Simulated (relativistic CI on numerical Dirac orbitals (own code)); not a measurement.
# Db¹⁰⁰⁺: computed level list

Method of calculation: Dirac-Coulomb-Breit CI, separate exchange-only KLI orbitals for each configuration, QED by a radiative potential, unscaled Slater integrals (own radial code, finite nucleus).

CI space (outside the closed core 1s2): 2s2 2p, 2s 2p2, 2p3, 2s2 3s, 2s2 3p, 2s2 3d, 2p2 3s, 2p2 3p, 2s 2p 3s, 2p2 3d, 2s 2p 3p, 2s2 4s, 2s 2p 3d, 2s2 4p, 2s2 4d, 2s2 4f. Levels of other configurations are missing.

```tsv
No.	Configuration	Term	J	E (eV)	%	Lifetime (s)	jj configuration (%)
41	2s 2p 3d	2F°	5/2	29181.5	43	1.46e-16	2s 2p1/2 3d5/2 (100)
42	2s 2p 3d	2P°	3/2	29192.1	38	1.51e-16	2s 2p1/2 3d5/2 (95)
43	2p2(1S) 3d	2D	5/2	29699.7	37	1.47e-16	2p1/2^2 3d5/2 (99)
44	2s 2p 3s	4P°	5/2	34068.1	100	8.00e-16	2s 2p3/2 3s (100)
45	2s 2p 3s	2P°	3/2	34119.9	73	4.40e-16	2s 2p3/2 3s (100)
46	2s 2p 3s	2P°	1/2	34234.6	89	3.39e-16	2s 2p3/2 3s (100)
47	2s 2p 3p	2D	5/2	34235.2	44	3.69e-16	2s 2p3/2 3p1/2 (100)
48	2s 2p 3p	4P	3/2	34241.0	45	9.20e-16	2s 2p3/2 3p1/2 (100)
49	2s 2p 3s	2P°	3/2	34254.1	83	6.10e-16	2s 2p3/2 3s (100)
50	2s2 4s	2S	1/2	34348.4	86	3.91e-16	4s (86)
51	2s 2p 3p	2D	3/2	34388.6	60	4.47e-16	2s 2p3/2 3p1/2 (99)
52	2s 2p 3p	2P	1/2	34393.6	39	5.07e-16	2s 2p3/2 3p1/2 (85)
53	2s2 4p	2P°	1/2	34416.4	100	1.67e-15	4p1/2 (100)
54	2p2(3P) 3s	4P	3/2	34582.6	88	7.31e-16	2p1/2 2p3/2 3s (100)
55	2p2(1D) 3s	2D	5/2	34595.1	66	6.68e-16	2p1/2 2p3/2 3s (99)
56	2p2(3P) 3s	2P	1/2	34600.8	66	3.90e-16	2p1/2 2p3/2 3s (99)
57	2p2(1D) 3s	2D	3/2	34610.6	63	4.08e-16	2p1/2 2p3/2 3s (99)
58	2p2(3P) 3p	4P°	1/2	34683.6	50	2.17e-16	2p1/2 2p3/2 3p1/2 (100)
59	2p2(3P) 3p	4D°	3/2	34687.0	52	2.17e-16	2p1/2 2p3/2 3p1/2 (100)
60	2p2(1D) 3p	2F°	5/2	34693.7	51	2.18e-16	2p1/2 2p3/2 3p1/2 (100)
61	2p2(1D) 3p	2P°	3/2	34804.8	43	2.18e-16	2p1/2 2p3/2 3p1/2 (99)
62	2s2 4p	2P°	3/2	35394.7	100	4.67e-15	4p3/2 (100)
63	2s2 4d	2D	3/2	35425.2	100	2.66e-16	4d3/2 (100)
64	2s2 4d	2D	5/2	35649.5	100	3.32e-16	4d5/2 (100)
65	2s2 4f	2F°	5/2	35663.1	100	6.34e-16	4f5/2 (100)
66	2s2 4f	2F°	7/2	35766.4	100	6.74e-16	4f7/2 (100)
67	2s 2p 3p	4D	7/2	36579.1	100	1.00e-14	2s 2p3/2 3p3/2 (100)
68	2s 2p 3p	2P	3/2	36599.5	55	8.02e-16	2s 2p3/2 3p3/2 (100)
69	2s 2p 3p	4P	5/2	36630.1	53	9.08e-16	2s 2p3/2 3p3/2 (100)
70	2s 2p 3p	2S	1/2	36640.2	47	4.90e-16	2s 2p3/2 3p3/2 (100)
```

Energies count from the lowest computed level; ° marks odd parity; lifetimes are radiative, by E1, M1, E2, M2 decay to levels of this space only. Percentages are summed over parent terms; the parents shown are those of the largest component, closed shells are left out there. Filled j subshells are mostly left out of the jj labels.

The mean weight of the leading LS term, summed over parents, in these 30 levels is 69 %, and that of the leading jj configuration (from the same eigenvectors) 99 %, so jj coupling describes them better and the LS labels are nominal.

At this charge energies of transitions that change n are usually good to better than 1 %, and those within a shell (Δn = 0) to a few per cent.

LS names give the leading component of a level, which can be under half, so a name can repeat, a term be missing and a line seem to break the LS rules.

The run behind this took 0.64 s of wall time on one thread (processor not recorded).
